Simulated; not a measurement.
Abridged output of a molecular run:

```
Functional definition: HF
965 factors; integrals over basis functions are off by at most 1.1e-3 eV
mean field evaluation 1: about -17614.0761 eV, gradient 4.1e1 eV
mean field evaluation 2: about -17614.0805 eV, gradient 4.1e1 eV
mean field evaluation 4: about -17618.0178 eV, gradient 3.3e0 eV
mean field evaluation 8: about -17618.0643 eV, gradient 1.9e-4 eV
mean field -17618.06431342 eV, -647.4519215652 hartree, gradient 2.8e-6 eV, S^2 0.000000; 0 other end points of the search recorded, 0 dependent functions left out
12 core orbitals not correlated: weight in the atoms' cores, before any rotation towards them, 1.000 or more for the frozen orbitals, at most 0.000 for the correlated occupied ones
reference -17618.06431342 eV, -647.4519215652 hartree; 12, 12 occupied and 75, 75 virtual orbitals, 965 factors
second order -13.58293558 eV of doubles, -0.00000000 eV of singles
cycle   1  -14.49930645 eV  change   -9.2e-1 eV  update   9.5e-2
cycle   2  -14.92305978 eV  change   -4.2e-1 eV  update   3.0e-2
cycle   3  -15.02596983 eV  change   -1.0e-1 eV  update   1.7e-2
cycle   4  -15.02331549 eV  change    2.7e-3 eV  update   4.5e-3
cycle   5  -15.02195633 eV  change    1.4e-3 eV  update   1.8e-3
cycle   6  -15.02194300 eV  change    1.3e-5 eV  update   5.8e-4
cycle   7  -15.02172296 eV  change    2.2e-4 eV  update   2.1e-4
cycle   8  -15.02171031 eV  change    1.3e-5 eV  update   6.4e-5
cycle   9  -15.02172878 eV  change   -1.8e-5 eV  update   2.2e-5
perturbative correction -0.36103515 eV, -0.0132677972 hartree
Total energy: -17633.44707735 eV, -648.0172277128 hartree
```

Its atoms:

Z-matrix (Å, degrees):
```
C
Si 1 1.881
H 1 1.092 2 110.6
H 1 1.092 2 110.6 3 -119.2
H 1 1.092 2 111.0 3 120.4
Al 2 2.449 1 113.6 3 60.3
H 2 1.496 1 109.6 3 -177.5
H 2 1.495 1 109.6 3 -62.3
O 6 1.702 2 115.2 1 3.3
H 6 1.593 2 126.6 1 -176.8
H 9 0.956 6 123.1 2 179.7
```

(1) Which basis set was used?
A. cc-pV(T+d)Z
B. def2-SVPD
C. def2-TZVPP
D. def2-SVP

(2) Write the keys of the input that set method, charge and spin (a neutral closed shell needs none for the last two).

Results:

(1) D. It gives 99 functions.

(2) 
```yaml
correlation: {method: ccsd_t}
```

Wall times of runs on this molecule (11 atoms): CCSD(T)/def2-SVP single point, 3.5 s; CCSD(T)/def2-TZVPP single point, 3.8 min. They ran on 2 threads of Intel Xeon Platinum 8488C. The hosts were shared, so the times are rough. The program was a development build.
